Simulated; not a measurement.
## CH4FOSi−: structure from calculated spectroscopic constants

These gas-phase data were calculated for one isomer of CH4FOSi− at BLYP-D3(BJ)/def2-SVPD (harmonic, unscaled wavenumbers; equilibrium rotational constants with average atomic masses):

```
rotational constants            : 19.44, 2.718, 2.491 GHz
all wavenumbers above 1500 cm⁻¹ : 2983, 2925, 1951, 1913
```

Candidates:

(1) `[O-][SiH2]CF`, a singlet
(2) `C[Si@H]([O-])F`, a singlet

Question: Assign the data to one candidate and say why.

Answer: Candidate (1). 2 modes lie between 2750 and 3290 cm⁻¹, one for each C–H bond, while (2) has 3.

The same quantities for all candidates:

```
     rotational constants (GHz)  wavenumbers above 1500 cm⁻¹  E above the lowest, BLYP-D3(BJ)/def2-SVPD (kcal/mol)
(1)         19.44, 2.718, 2.491       2983, 2925, 1951, 1913                                                  57.1
(2)         6.422, 5.957, 3.516       3002, 2992, 2917, 1960                                                   0.0
```

Harmonic stretches to hydrogen usually lie a few per cent above observed fundamentals. Each candidate is one conformer. Programs: an electronic-structure code.

Cost: 4 timed runs behind this (inputs of 8 atoms) needed 25 s to 2 min of wall time each, on 2 threads of Intel Xeon at 2.5 GHz (Skylake/Cascade Lake). Launch command: `dft run input.yaml --threads 2 --pin off --max-ram 4350MiB --events-out events.jsonl --progress --plain --runs-dir runs`. The hosts were shared, and the program was a development build.
